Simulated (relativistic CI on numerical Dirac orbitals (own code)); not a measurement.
**Slater and spin-orbit integrals, Mc XLV**

These numbers are calculated, not measured: Dirac-Coulomb-Breit CI, orbitals from a KLI potential per configuration, model QED (radiative potential, 1s self-energy scaled to tabulated hydrogen-like ionisation energies up to Z = 110 and extrapolated), unscaled Slater integrals (own radial code, finite nucleus).

Slater integrals F^k, G^k are unscaled and averaged over j, outside the closed core [Kr] 4d10 4f14; ζ comes from projecting the Hamiltonian with its Breit term on Σ l·s of the shell.

- 5s2 5p6 5d3: F^2(5d,5d) = 208600, F^4(5d,5d) = 144770, ζ(5d) = 154590 cm⁻¹; <r>(5d) = 0.4928, <r^2>(5d) = 0.2737 (bohr units).
- 5s2 5p6 5d2 5f: F^2(5d,5d) = 208570, F^4(5d,5d) = 144730, ζ(5d) = 154800, F^2(5d,5f) = 202310, F^4(5d,5f) = 139000, G^1(5d,5f) = 247070, G^3(5d,5f) = 160680, G^5(5d,5f) = 118470, ζ(5f) = 29927 cm⁻¹; <r>(5d) = 0.4929, <r^2>(5d) = 0.2737, <r>(5f) = 0.509, <r^2>(5f) = 0.294 (bohr units).
- 5s2 5p5 5d4: ζ(5p) = 1.6402e+06, F^2(5d,5d) = 208670, F^4(5d,5d) = 144810, F^2(5p,5d) = 213880, G^1(5p,5d) = 259280, G^3(5p,5d) = 166440, ζ(5d) = 155140 cm⁻¹; <r>(5p) = 0.4547, <r^2>(5p) = 0.2327, <r>(5d) = 0.4926, <r^2>(5d) = 0.2735 (bohr units).

**Question.** Give the Racah parameters of the d shell in 5s2 5p6 5d3.

**Answer.** B = F²/49 − 5F⁴/441 = 2616 cm⁻¹ and C = 35F⁴/441 = 11489 cm⁻¹.

Averages of the first 10 configurations, taken without configuration mixing, which lowers the lowest level and can move excited configurations by several eV; other configurations of the list can lie among them:

| Configuration | Parity | States | Average energy above the lowest level (eV) |
| --- | --- | --- | --- |
| 5s2 5p6 5d3 | even | 120 | 88.6 |
| 5s2 5p6 5d2 5f | odd | 630 | 342.3 |
| 5s2 5p5 5d4 | odd | 1260 | 402.9 |
| 5s2 5p6 5d2 5g | even | 810 | 573.0 |
| 5s2 5p6 5d2 6s | even | 90 | 420.1 |
| 5s 5p6 5d4 | even | 420 | 734.8 |
| 5s2 5p6 5d 5f 6s | odd | 280 | 675.0 |
| 5s2 5p6 5d2 6p | odd | 270 | 571.3 |
| 5s 5p6 5d3 5f | odd | 3360 | 987.0 |
| 5s2 5p6 5d 5f 5g | odd | 2520 | 827.1 |

Cost: the calculation behind this took 4.9 s of wall time on one thread of Arm Neoverse N1. The host was shared, so the time is rough.
